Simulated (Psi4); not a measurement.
H3Ge, charge +1, singlet, geometry from GFN2-xTB (a state made from the parent by changing its charge), with bond 3-1 at 1.3 times its length; PBE0/def2-SVP (Psi4).

Input for Psi4:
```
memory 2 GB

molecule mol {
1 1
Ge    0.000000   -0.000000    0.000000
H    -0.889712   -1.248412    0.024279
H    -0.826970    1.813482    0.010147
H     1.525843   -0.146574   -0.032085
}

set {
  basis def2-svp
  reference rks
  dft_spherical_points 434
}

energy('pbe0')
print_variables()
```

### Question
What does Psi4 print? Leave out banner, timings and long lists.

### Answer

```
   => Loading Basis Set <=

    Name: DEF2-SVP
    Role: ORBITAL
    Keyword: BASIS

         ---------------------------------------------------------
                                   SCF
               by Justin Turney, Rob Parrish, Andy Simmonett
                          and Daniel G. A. Smith
                              RKS Reference
         ---------------------------------------------------------

  ==> Geometry <==

    Molecular point group: c1
    Full point group: C1

    Geometry (in Angstrom), charge = 1, multiplicity = 1:

       Center              X                  Y                   Z               Mass
    ------------   -----------------  -----------------  -----------------  -----------------
         GE           0.002499619066    -0.005481482196    -0.000030662539    73.921177761000
         H           -0.887212380934    -1.253893482196     0.024248337461     1.007825032230
         H           -0.824470380934     1.808000517804     0.010116337461     1.007825032230
         H            1.528342619066    -0.152055482196    -0.032115662539     1.007825032230

  Running in c1 symmetry.

  Rotational constants: A =      4.74374  B =      3.25089  C =      1.92897 [cm^-1]
  Rotational constants: A = 142213.80436  B =  97459.18876  C =  57828.96864 [MHz]
  Nuclear repulsion =   31.130006502431634

  Charge       = 1
  Multiplicity = 1
  Electrons    = 34
  Nalpha       = 17
  Nbeta        = 17

  ==> Algorithm <==

  SCF Algorithm Type is DF.
  DIIS enabled.
  MOM disabled.
  Fractional occupation disabled.
  Guess Type is SAD.
  Energy threshold   = 1.00e-06
  Density threshold  = 1.00e-06
  Integral threshold = 1.00e-12

  ==> Primary Basis <==

  Basis Set: DEF2-SVP
    Blend: DEF2-SVP
    Number of shells: 21
    Number of basis functions: 47
    Number of Cartesian functions: 50
    Spherical Harmonics?: true
    Max angular momentum: 2

  ==> DFT Potential <==

   => LibXC <=

    Version 7.1.2
    S. Lehtola, C. Steigemann, M. J. T. Oliveira, and M. A. L. Marques,  SoftwareX 7, 1–5 (2018) (10.1016/j.softx.2017.11.002)

   => Composite Functional: PBE0 <=

    PBE0 Hyb-GGA Exchange-Correlation Functional

    C. Adamo and V. Barone,  J. Chem. Phys. 110, 6158 (1999) (10.1063/1.478522)
    M. Ernzerhof and G. E. Scuseria,  J. Chem. Phys. 110, 5029 (1999) (10.1063/1.478401)

    Deriv               =              1
    GGA                 =           TRUE
    Meta                =          FALSE

[...]
   @DF-RKS iter   3: -2077.86449535222755   -2.32434e+00   6.22082e-03 ADIIS/DIIS
   @DF-RKS iter   4: -2077.88176370939163   -1.72684e-02   3.85062e-04 ADIIS/DIIS
   @DF-RKS iter   5: -2077.88199858949702   -2.34880e-04   1.20545e-04 ADIIS/DIIS
   @DF-RKS iter   6: -2077.88202285757052   -2.42681e-05   5.58330e-06 DIIS
   @DF-RKS iter   7: -2077.88202292090182   -6.33313e-08   1.76264e-06 DIIS
   @DF-RKS iter   8: -2077.88202292321694   -2.31512e-09   1.06215e-07 DIIS
  Energy and wave function converged.

  ==> Post-Iterations <==

   Electrons on quadrature grid:
      Ntotal   =   33.9999984271 ; deviation = -1.573e-06

    Orbital Energies [Eh]
    ---------------------

    Doubly Occupied:

[...]
    Virtual:

[...]
    Final Occupation by Irrep:
              A
    DOCC [    17 ]
    NA   [    17 ]
    NB   [    17 ]

  @DF-RKS Final Energy: -2077.88202292321694

   => Energetics <=

    Nuclear Repulsion Energy =             31.1300065024316339
    One-Electron Energy =               -2947.0903808180783017
    Two-Electron Energy =                 898.0603952579222096
    DFT Exchange-Correlation Energy =     -59.9820438654926207
    Empirical Dispersion Energy =           0.0000000000000000
    VV10 Nonlocal Energy =                  0.0000000000000000
    Total Energy =                      -2077.8820229232169368

Computation Completed

Properties will be evaluated at   0.000000,   0.000000,   0.000000 [a0]

Properties computed using the SCF density matrix

 Multipole Moments:

 ------------------------------------------------------------------------------------
     Multipole            Electronic (a.u.)      Nuclear  (a.u.)        Total (a.u.)
 ------------------------------------------------------------------------------------

 L = 1.  Multiply by 2.5417464519 to convert [e a0] to [Debye]
 Dipole X            :          0.1669815           -0.1953076           -0.0283261
 Dipole Y            :         -0.3661784            0.4282953            0.0621169
 Dipole Z            :         -0.0020482            0.0023958            0.0003476
 Magnitude           :                                                    0.0682715

 ------------------------------------------------------------------------------------

  Variable Map:
  ----------------------------------------------------------------------------
[...]
  Array Variable Map:
  ----------------------------------------------------------------------------
[...]
[...]
```
